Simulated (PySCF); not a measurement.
**[La(NC)2]+ at several levels of theory**

Computed with PySCF 2.14.0 (density fitting, no spin-orbit coupling) at the geometry relaxed with PBE0:

```xyz
5
[La(NC)2]+ (singlet)
La    0.0000    0.0000   -0.6531
N     1.8375    0.0000    0.6327
C     2.8042    0.0000    1.3372
N    -1.8375    0.0000    0.6327
C    -2.8042    0.0000    1.3372
```

```json
{"level": "PBE0", "basis": "La def2-SVP with ECP46, N def2-SVP, C def2-SVP", "state": "singlet", "HOMO (eV)": "-12.49", "gap (eV)": "4.58", "charge on La1 (e)": "1.59", "population of f-type functions on La1 (core shells left out)": "0.11", "dipole about the centre of mass (D)": "8.45", "largest force component (eV/Å)": "0.01"}
{"level": "BP86", "basis": "the same", "state": "singlet", "HOMO (eV)": "-11.08", "gap (eV)": "2.42", "charge on La1 (e)": "1.48", "population of f-type functions on La1 (core shells left out)": "0.11", "dipole about the centre of mass (D)": "8.04", "largest force component (eV/Å)": "1.12"}
{"level": "PBE0", "basis": "La def2-TZVP with ECP46, N def2-TZVP, C def2-TZVP", "state": "singlet", "HOMO (eV)": "-12.59", "gap (eV)": "4.72", "charge on La1 (e)": "1.74", "population of f-type functions on La1 (core shells left out)": "0.10", "dipole about the centre of mass (D)": "8.46", "largest force component (eV/Å)": "0.64"}
```

Charges are Mulliken's, which hang on the basis. The relaxation used the grid (50, 194), these runs (75, 302) or, all-electron (x2c bases, spin-free X2C Hamiltonian), (99, 590).

Question: What does CAM-B3LYP with La def2-SVP with ECP46, N def2-SVP, C def2-SVP give here?

Answer: state singlet, HOMO (eV) -13.95, gap (eV) 6.84, charge on La1 (e) 1.58, population of f-type functions on La1 (core shells left out) 0.12, dipole about the centre of mass (D) 8.70, largest force component (eV/Å) 0.53. Time: 4 s on 2 threads of Arm Neoverse V1, with other jobs on the host, from an already converged density.

In the first row's basis the gap widens with exact exchange: 2.4 eV for BP86 (none); 4.6 eV for PBE0 (a fixed share); 6.8 eV for CAM-B3LYP (rising or full at long range).
